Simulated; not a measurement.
Results of a calculation; reference values are marked as such.
Rf2+, configuration [Rn] 5f14 7s2 (the NIST ground configuration). Code: a radial shooting solver on a logarithmic mesh with Libxc functionals. Model: non-relativistic Kohn-Sham, LB94 model potential, spin-polarised, spherical densities, point nucleus; relativity is left out, which matters for an element this heavy.

Normalised radial functions P(r) = r R(r), r in bohr:

```
   r/bohr * 7s (the largest magnitude, 0.667, reaches the edge; | marks zero)
 0.001064                             |*
 0.001453                             |*
 0.002002                             |*
 0.002735                             |*
 0.003736                             | *
 0.005145                             | *
 0.007029                             | *
 0.009679                             | *
  0.01322                             |*
  0.01821                             *
  0.02488                           * |
  0.03426                          *  |
   0.0468                          *  |
  0.06446                            *|
  0.08806                             |  *
   0.1213                             |    *
   0.1657                             *
   0.2263                       *     |
   0.3117                          *  |
   0.4258                             |      *
   0.5864                             |      *
   0.8011                       *     |
    1.103              *              |
    1.507                         *   |
    2.076                             |                *
    2.836                             |                          *
    3.905                             |                    *
    5.335                             |        *
    7.346                             | *
    10.04                             *
```

7s: eigenvalue -21.503 eV, 6 radial nodes at r = 0.0184, 0.0674, 0.163, 0.344, 0.709, 1.62 bohr, <r> = 3.20 bohr, 90 % of the charge inside 4.55 bohr.

The calculation behind this needed 0.37 s of wall time on one thread (processor not recorded).
